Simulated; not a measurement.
The gradient vanishes at this geometry of GaHF (point group C∞v).

```xyz
3

Ga     0.0000     0.0000    -0.0116
H      0.0000     0.0000     1.8531
F      0.0000     0.0000    -1.8415
```
Charge 0, spin multiplicity 2.

Q: Is this stationary point a minimum or a saddle point for PBE/def2-TZVP, unrestricted as run? Give the evidence from the Hessian.

A: Saddle of order 2, 580i, 580i cm⁻¹. Vibrational wavenumbers (cm⁻¹): 580i, 580i, 541, 861. The imaginary pair is the degenerate bend, which moves mainly the H atom. Stepping along it and relaxing lowers the energy by 18.9 kcal/mol: the stretched Ga–H bond shortens, and the centre is bent, 114°, SMILES [F][GaH] (that point against this one: Ga–H 1.63 against 1.86 Å; H–Ga–F angle smaller by 66°), and the point group is then Cs (minimum). At the final point <S²> = 0.75.
